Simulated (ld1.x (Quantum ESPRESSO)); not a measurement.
# Plane-wave convergence, TM potential for zinc (Zn)

- Element: Zn (Z = 30)
- Generator: ld1.x (Quantum ESPRESSO) 7.5
- Type: norm-conserving Troullier–Martins (Kleinman–Bylander form)
- Functional: PBE
- Relativity: scalar-relativistic
- Frozen core: [Ar]
- Valence charge: 12
- Reference configuration: 3d9 4s0 4p0 (charge +3)
- Partial waves: 4s (bound, empty): rc 1.80 bohr; 4p (bound, empty): rc 2.00 bohr; 4f channel at 0.05 Ry: rc 1.65 bohr; 3d (bound): rc 0.65 bohr
- Local potential: the d channel
- Core correction: a·sin(br)/r model core inside 0.30 bohr

The pseudo-atom Hamiltonian at the reference potential is diagonalised in spherical Bessel functions j_l(qr) that vanish at 20 bohr, with q² up to the cutoff. All-electron valence levels (Ry): 4s -2.6136, 4p -1.9583, 3d -3.7277.

**Question.** How do the lowest levels (Ry) of each channel move with the cutoff, and are there ghosts?

**Answer.**

```csv
cutoff (Ry),s #1,s #2,s #3,p #1,p #2,f #1,f #2,d #1,d #2,Σ f·Δε (mRy)
8,-3.7363,-2.5188,-1.0041,-1.9516,-0.8605,-0.6121,-0.3841,-1.3575,-0.6585,21315.8
25,-25.7575,-2.6092,-1.0638,-1.9590,-1.0700,-0.6150,-0.3862,-1.6289,-0.7533,18873.4
50,-47.5879,-2.6135,-1.0650,-9.6449,-1.9583,-0.6153,-0.3864,-1.9650,-0.8514,15848.2
100,-62.1562,-2.6136,-1.0734,-21.1912,-1.9583,-0.6153,-0.3864,-2.5343,-0.9669,10724.5
180,-67.3955,-2.6136,-1.5298,-27.9454,-1.9583,-0.6153,-0.3864,-3.2925,-1.0629,3900.9
400,-67.9762,-2.6136,-2.5030,-29.6998,-1.9583,-0.6153,-0.3864,-3.7259,-1.1023,0.0
```

Result: ghost states, extra bound levels that the all-electron valence spectrum of the same l lacks: s at -924.9 eV, p at -404.1 eV, s at -34.1 eV (a true bound ghost makes a file unfit for plane-wave use); 10 mRy is reached at over 300 Ry and 1 mRy at over 300 Ry.

5 of 7 tests not solved or not reliable.

Cost: the calculation behind this needed 2.6 s of wall time on one thread (processor not recorded).
